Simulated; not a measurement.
The numbers below are computed, except where a source is named.
All-electron atom: Bk4+ in [Rn] 5f7. Level of theory: scalar-relativistic Kohn-Sham, OLYP, spin-polarised, spherical densities, point nucleus; open shells are filled with parallel spins first (spin-orbit coupling, left out, can overturn this in heavy ions) (a radial shooting solver on a logarithmic mesh with Libxc functionals).

Unscreened Slater integrals over Kohn-Sham orbitals (hartree). They are taken over the spin-up orbitals. Empty in this configuration: 6d.

| integral | value |
|---|---|
| F0(5f,5f) | 0.82556 |
| F2(5f,5f) | 0.41555 |
| F4(5f,5f) | 0.27288 |
| F6(5f,5f) | 0.20086 |
| F0(5f,6p) | 0.65331 |
| F2(5f,6p) | 0.29035 |
| G2(5f,6p) | 0.18211 |
| G4(5f,6p) | 0.13716 |
| F0(5f,6s) | 0.74495 |
| G3(5f,6s) | 0.23122 |
| F0(5f,5d) | 0.94700 |
| F2(5f,5d) | 0.45899 |
| F4(5f,5d) | 0.29855 |
| G1(5f,5d) | 0.55174 |
| G3(5f,5d) | 0.34227 |
| G5(5f,5d) | 0.24480 |
| F0(5f,6d) | 0.50475 |
| F2(5f,6d) | 0.17330 |
| F4(5f,6d) | 0.093056 |
| G1(5f,6d) | 0.086782 |
| G3(5f,6d) | 0.070034 |
| G5(5f,6d) | 0.054318 |
| F0(6p,6p) | 0.57699 |
| F2(6p,6p) | 0.31759 |
| F0(6p,6s) | 0.62639 |
| G1(6p,6s) | 0.39011 |
| F0(6p,5d) | 0.70012 |
| F2(6p,5d) | 0.23830 |
| G1(6p,5d) | 0.068827 |
| G3(6p,5d) | 0.066639 |
| F0(6p,6d) | 0.47201 |
| F2(6p,6d) | 0.23310 |
| G1(6p,6d) | 0.25811 |
| G3(6p,6d) | 0.16355 |
| F0(6s,6s) | 0.69878 |
| F0(6s,5d) | 0.81924 |
| G2(6s,5d) | 0.14268 |
| F0(6s,6d) | 0.49360 |
| G2(6s,6d) | 0.13079 |
| F0(5d,5d) | 1.1435 |
| F2(5d,5d) | 0.60578 |
| F4(5d,5d) | 0.41355 |
| F0(5d,6d) | 0.52572 |
| F2(5d,6d) | 0.12605 |
| F4(5d,6d) | 0.055549 |
| G0(5d,6d) | 0.022902 |
| G2(5d,6d) | 0.030027 |
| G4(5d,6d) | 0.025930 |
| F0(6d,6d) | 0.41453 |
| F2(6d,6d) | 0.22384 |
| F4(6d,6d) | 0.15107 |

Derived for the open shells (J is the average intra-shell exchange parameter used in DFT+U). 5f: F4/F2 = 0.657, F6/F2 = 0.483, J = (286 F2 + 195 F4 + 250 F6)/6435 = 0.03454 hartree.

The calculation behind this took 0.3 s of wall time on one thread (processor not recorded).
